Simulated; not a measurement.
Input for the program:
Input:
```yaml
crystal:
  periodic: [false, false, false]
  atoms:
    - {symbol: C, position_ang: [-0.12204909, -0.00422136, 0.64509125]}
    - {symbol: F, position_ang: [-0.02347795, 1.13289904, -0.27210005]}
    - {symbol: F, position_ang: [0.00314120, -1.13074558, -0.28187669]}
    - {symbol: H, position_ang: [0.91532526, 0.00594698, 1.11524321]}
basis:
  gaussian:
    orbitals: cc-pVTZ
total_charge: -1
magnetization: {spin_polarized: false}
correlation: {method: ccsd, diis_vectors: 2}
```

Question: What does this run give for the total energy, number of basis functions, MP2 correlation energy, T1 diagnostic, coupled-cluster correlation energy (without the perturbative part)?

Answer: 
| Property | Value |
|---|---|
| total energy | -238.0094 Eh |
| number of basis functions | 104 |
| MP2 correlation energy | -0.6793 Eh |
| T1 diagnostic | 0.012 |
| coupled-cluster correlation energy (without the perturbative part) | -0.6884 Eh |

A gas-phase anion may not be bound at this level; its values then depend on the basis.
